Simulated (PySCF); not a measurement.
From computed data to an observable: oscillator strength and radiative lifetime

B(F)2(Cl)(NH3) (BClF2H3N), SMILES FB(F)Cl.N (of its parts, which are bonded in the computed structure), neutral, multiplicity 1.

The structure is a stationary point at PBE-D3(BJ)/def2-SVP.

TDA-M06-2X/def2-SVPD run with PySCF 2.14.0 puts the first singlet state with f over 0.02 at 7.49 eV (vertical), with the transition dipole (0.000, 0.000, -0.362) in atomic units.

Question: Find the oscillator strength, the wavelength and the radiative lifetime that this transition would have in vacuum if emission retraced absorption.

Answer: 
|μ|² = 0.1310 au, so |μ| = 0.92 D. ΔE = 7.49/27.211 = 0.2753 hartree. f = (2/3) ΔE |μ|² = 0.024 (the program prints 0.024).
λ = 1239.84/7.49 = 166 nm; ν = 60411 cm⁻¹.
Einstein's coefficient A = 0.6670 ν² f s⁻¹ (ν in cm⁻¹) = 5.9e7 s⁻¹, so τ = 1/A = 17 ns. This state is S1. The figure is the radiative limit of this one transition; relaxation, internal conversion, crossing to triplets and a medium change what is measured.
